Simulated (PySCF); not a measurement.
In(F)(OH)2(NH3) (FH5InNO2), SMILES N.[OH][In]([F])[OH] (of its parts, which are bonded in the computed structure), neutral, multiplicity 1.

The structure is a stationary point at r2SCAN-D4/def2-SVP. The structure was generated by enumeration; whether it is a known compound was not checked. The def2 effective core potentials stand for the cores of In; spin–orbit coupling is left out. One conformer was computed; it need not be the lowest.

These are TDA-PBE0/def2-SVPD (PySCF) values and carry that method's errors.

Vertical excitations. Gas-phase values at a fixed geometry.

| state | energy (eV) | λ (nm) | f | main pairs |
|---|---|---|---|---|
| S1 | 5.34 | 232 | 0.032 | HOMO→LUMO 88 % |
| S2 | 5.41 | 229 | 0.047 | HOMO−1→LUMO 83 % |
| S3 | 6.31 | 197 | 0.152 | HOMO−2→LUMO 82 % |
| S4 | 6.68 | 186 | 0.049 | HOMO−3→LUMO 73 %, HOMO−4→LUMO 18 % |
| S5 | 6.93 | 179 | 0.047 | HOMO−4→LUMO 51 %, HOMO−5→LUMO 29 % |
| S6 | 7.00 | 177 | 0.034 | HOMO−5→LUMO 59 %, HOMO−4→LUMO 19 %, HOMO→LUMO+1 10 % |
| S7 | 7.13 | 174 | 0.014 | HOMO→LUMO+1 56 %, HOMO−1→LUMO+1 26 % |
| S8 | 7.34 | 169 | 0.063 | HOMO−1→LUMO+1 56 %, HOMO→LUMO+1 26 % |
| S9 | 7.70 | 161 | 0.016 | HOMO−2→LUMO+1 84 % |
| S10 | 7.77 | 159 | 0.011 | HOMO−1→LUMO+2 69 %, HOMO→LUMO+2 11 % |
| T1 | 4.86 | 255 | 0 | HOMO−1→LUMO 76 %, HOMO→LUMO 15 % |
| T2 | 4.90 | 253 | 0 | HOMO→LUMO 77 %, HOMO−1→LUMO 15 % |
| T3 | 5.33 | 233 | 0 | HOMO−2→LUMO 89 % |
| T4 | 5.79 | 214 | 0 | HOMO−3→LUMO 87 % |
Triplets are in the Tamm–Dancoff approximation.
